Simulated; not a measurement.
Coulomb parameter of the 5f shell of the protactinium ion Pa3+ in the model configuration [Rn] 5f0.5 7s1.5, as a second difference U = [E(n + 0.5) + E(n - 0.5) - 2 E(n)] / (0.5)^2 with all orbitals relaxed. "Bare": the charge of the atom changes with n. "Screened": the 7s shell takes up the change at fixed total charge, which measures U(5f,5f) + U(7s,7s) - 2 U(5f,7s). Method: scalar-relativistic Kohn-Sham, r2SCAN, spin-unpolarised, spherical densities, finite nucleus; meta-GGA in the generalised Kohn-Sham scheme; Fermi nuclear charge, rms radius 5.6995 fm; computed with a radial shooting solver on a logarithmic mesh with Libxc functionals.

case              configuration  E - E(n) (eV)
start          [Rn] 5f0.5 7s1.5          0.000
bare +0.5        [Rn] 5f1 7s1.5        -14.207
bare -0.5            [Rn] 7s1.5         17.689
screened +0.5      [Rn] 5f1 7s1         -3.536
screened -0.5          [Rn] 7s2          4.429

U(bare) = 13.929 eV, U(screened by 7s) = 3.571 eV, against the Slater integral F0(5f,5f) = 18.024 eV with frozen orbitals.

Run times: 5 timed runs behind this took 0.1 to 0.11 s of wall time each (median 0.11 s), on one thread (processor not recorded).
